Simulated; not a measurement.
Reactions of `FCO[SiH3]`.

Computed with an electronic-structure code on PBE0-D4/def2-TZVP structures; ΔE is electronic, products minus reactants. CBS: MP2 limit from def2 TZ/QZ plus the TZ coupled-cluster correction, frozen cores. This one scheme is used for every species. Functionals use def2-TZVPP. For Br, Ga, Mg outer-core shells are correlated without core-valence functions, which leaves a few kJ/mol of doubt a bond. Scalar relativity is left out up to krypton. One conformer a species, not always the lowest.

```
                                                                reaction  ωB97X-V (kJ/mol)
                       `FCO[SiH3]` + `[SiH3]S` → `[SiH3]OCS[SiH3]` + H–F                 8
                 `FCO[SiH3]` + `N[SiH](O)F` → `N[SiH](F)OCF` + `O[SiH3]`                 3
               `FCO[SiH3]` + `O[SiH](S)Cl` → `[SiH3]O[SiH](S)Cl` + `OCF`               -20
             `FCO[SiH3]` + `C[Si](C)(O)O` → `C[Si](O)(O)[SiH3]` + `COCF`               176
                       `FCO[SiH3]` + `COB(O)F` → `COB(F)O[SiH3]` + `OCF`                -8
`FCO[SiH3]` + `[NH2][Al]([NH2])[F]` → `[NH2][Al]([F])[NH][SiH3]` + `OCF`                25
        `FCO[SiH3]` + `[CH3][GaH][NH2]` → `[CH3][GaH][NH]CF` + `O[SiH3]`               -16
                       `FCO[SiH3]` + `BrC1CO1` → `FCO[SiH2]Br` + `C1CO1`              -150
                    `FCO[SiH3]` + `[OH][MgH]` → `[MgH][O][SiH3]` + `OCF`               -39
                         `FCO[SiH3]` + `OC(S)S` → `OC(S)S[SiH3]` + `OCF`                23
```

(1) Give the CCSD(T)/CBS values in the same order. (An estimate is asked.)

Largest T1 diagnostic: 0.013, for `[CH3][GaH][NH2]`.

## Answers

(1) The program gave: -8, 3, -22, 185, -9, 24, -19, -155, -41, 21 kJ/mol.

Wall times of runs on species here (2 to 13 atoms): PBE0-D4/def2-TZVPP single point (26 runs), 0.15 to 6 s each on 2 to 4 threads, plus one NVIDIA H100 GPU for one of the runs; PBE0-D4/def2-TZVP vibrational analysis (19 runs), 1.2 s to 3.4 min each on 2 to 4 threads. They ran on various AMD EPYC, Arm Neoverse and Intel Xeon processors (where recorded). Some hosts and some GPUs were shared, so the times are rough. The program was a development build.
